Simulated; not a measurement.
Species: Hs II. Configuration: [Rn] 5f14 6d6 7s1 (not the ground configuration). Calculated with a radial shooting solver on a logarithmic mesh with Libxc functionals: scalar-relativistic Kohn-Sham, BLYP, spin-polarised, spherical densities, finite nucleus; open shells are filled with parallel spins first (spin-orbit coupling, left out, can overturn this in heavy ions); Fermi nuclear charge, rms radius 5.97 fm (estimated from 0.836 A^(1/3) + 0.57 fm).

Unscreened Slater integrals over Kohn-Sham orbitals (eV). They are taken over the spin-up orbitals.

F0(6d,6d): 12.401
F2(6d,6d): 6.5155
F4(6d,6d): 4.3183
F0(6d,7s): 10.428
G2(6d,7s): 3.9317
F0(6d,5f): 15.697
F2(6d,5f): 4.4562
F4(6d,5f): 2.1859
G1(6d,5f): 1.6547
G3(6d,5f): 1.4156
G5(6d,5f): 1.1202
F0(6d,6p): 14.560
F2(6d,6p): 6.8838
G1(6d,6p): 7.5377
G3(6d,6p): 4.7217
F0(7s,7s): 9.3874
F0(7s,5f): 11.964
G3(7s,5f): 0.52837
F0(7s,6p): 11.408
G1(7s,6p): 1.3107
F0(5f,5f): 30.622
F2(5f,5f): 15.495
F4(5f,5f): 10.273
F6(5f,5f): 7.6100
F0(5f,6p): 22.062
F2(5f,6p): 9.0048
G2(5f,6p): 4.6908
G4(5f,6p): 3.6547
F0(6p,6p): 18.860
F2(6p,6p): 10.325

Derived for the open shells (J is the average intra-shell exchange parameter used in DFT+U). 6d: Racah B = F2/49 - 5 F4/441 = 0.08401 eV, C = 35 F4/441 = 0.3427 eV, C/B = 4.08, F4/F2 = 0.663, J = (F2 + F4)/14 = 0.7738 eV.

Time and hardware: the run behind this needed 1.1 s of wall time on one thread (processor not recorded).
